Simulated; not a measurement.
One start relaxed at several levels (unnamed code in def2-TZVP with def2 ECPs; no orbitals frozen; PBE unrestricted, r2SCAN unrestricted, B3LYP (VWN5) unrestricted, PBE0 unrestricted, CCSD(T) unrestricted): TaH3, multiplicity 1.

```xyz
4

Ta     0.0004    -0.0242    -0.0009
H      1.9961    -0.0348    -0.0190
H     -0.9493     1.7721    -0.0067
H     -1.0471    -1.7131     0.0266
```
Charge 0, spin multiplicity 1.

CCSD(T) started from a stationary point reached with PBE0/def2-TZVP with def2 ECPs. Bonds are judged by distance (1.2 times the sum of covalent radii, 1.32 for bridging hydrogen, 1.5 where pieces are held stiffly; atoms across a flat four-ring of two O, N, S or halogen bridges, and doubly bridged s-block atoms, are not joined).

The multiplicity alone is fixed; the levels may sit in different spatial states.

```csv
level,first stationary point,lowering from it (kcal/mol),final structure,point group,Ta–H bonds (Å),lowest mode (cm⁻¹),"rough cost (core-s, shared machine)"
PBE,minimum,0.0,"same bonds, trigonal planar",C2v,1.779 to 1.793,238,60
r2SCAN,minimum,0.0,"same bonds, trigonal planar",C2v,1.774 to 1.791,276,200
B3LYP (VWN5),minimum,0.0,"same bonds, trigonal planar",C2v,1.780 to 1.794,267,40
PBE0,minimum,0.0,"same bonds, trigonal planar",C2v,1.775 to 1.791,253,70
CCSD(T),minimum,0.0,"same bonds, trigonal planar",C2v,(withheld),(withheld),900 (from a pre-relaxed start)
```

Question: Estimate the withheld CCSD(T) entries.

Answer: 
- CCSD(T), Ta–H bonds (Å): 1.786 to 1.800
- CCSD(T), lowest mode (cm⁻¹): 292

Spin–orbit coupling is left out, which matters for heavy atoms.
PBE: At this level the state lies 5.57 kcal/mol above the end found at multiplicity 3.
PBE: With <S²> = 0.90, this M_S = 0 solution mixes singlet and triplet and is not a pure singlet.
r2SCAN: At this level the state lies 5.11 kcal/mol above the end found at multiplicity 3.
r2SCAN: With <S²> = 0.95, this M_S = 0 solution mixes singlet and triplet and is not a pure singlet.
B3LYP (VWN5): At this level the state lies 4.11 kcal/mol above the end found at multiplicity 3.
B3LYP (VWN5): With <S²> = 0.88, this M_S = 0 solution mixes singlet and triplet and is not a pure singlet.
PBE0: At this level the state lies 6.31 kcal/mol above the end found at multiplicity 3.
PBE0: With <S²> = 0.93, this M_S = 0 solution mixes singlet and triplet and is not a pure singlet.
CCSD(T): At this level the state lies 4.77 kcal/mol above the end found at multiplicity 3.
CCSD(T): With <S²> = 0.96 for the reference, this M_S = 0 solution mixes singlet and triplet and is not a pure singlet.
CCSD(T): Frozen orbitals beyond the core potentials: 0.
